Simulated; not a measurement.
Question: Charge is removed step by step from the 6s down level of No, starting from [Xe] 4f14 5d10 5f14 6s(up 1, down 1) 6p6 7s2. All-electron calculation, scalar-relativistic Kohn-Sham, PBE, spin-polarised, spherical densities, finite nucleus; Fermi nuclear charge, rms radius 5.9 fm (estimated from 0.836 A^(1/3) + 0.57 fm). Program: a radial shooting solver on a logarithmic mesh with Libxc functionals. At the starting occupation the eigenvalue is -63.649 eV. Estimate the energy to remove one whole electron from this level, the eigenvalue at the end, and how far E(n) bends from a straight line.

Answer: Delta-SCF 69.466 eV; final eigenvalue -75.793 eV; the deviation from the straight line is -1.521 eV at 0.5 electron removed, the largest on the grid computed. Slater's transition state (half an electron removed) gives 69.492 eV. Integrating minus the eigenvalue over the occupation (Janak's theorem) gives 69.568 eV. In this scalar-relativistic scheme the density is built from large components alone, so the theorem holds only approximately. The mean slope of the eigenvalue, de/dn, is 12.1 eV per electron.

Cost: 11 timed runs behind this needed 0.37 to 0.4 s of wall time each (median 0.39 s), on one thread (processor not recorded).
